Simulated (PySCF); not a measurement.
## Radial density of No(89+) (nobelium, charge +89)

MN15, [Ne] 3s2 3p1, 2P determinant. Calculation: PySCF 2.14, in an even-tempered Gaussian basis (16 s from 35 bohr⁻², ratio 2.5; 13 p from 45 bohr⁻², ratio 2.5; 4 d from 170 bohr⁻², ratio 2.7; 4 f from 250 bohr⁻², ratio 2.7); the spin-free X2C one-electron Hamiltonian (Gaussian nucleus).

| r (bohr) | 4πr²ρ (e/bohr) | 4πr²(ρα − ρβ) |
| --- | --- | --- |
| 0.0144 | 118.9 | 2.4944 |
| 0.0242 | 148.6 | 4.1968 |
| 0.0407 | 167.6 | 1.7386 |
| 0.0684 | 69.52 | 1.8021 |
| 0.115 | 35.88 | 10.1032 |
| 0.194 | 5.541 | 2.1242 |
| 0.326 | 0.04175 | 0.0178 |

Densities and radii are taken from the X2C orbitals without a picture-change correction, which distorts them close to the nucleus.

Spin-orbit coupling, absent here, splits the open shell strongly.
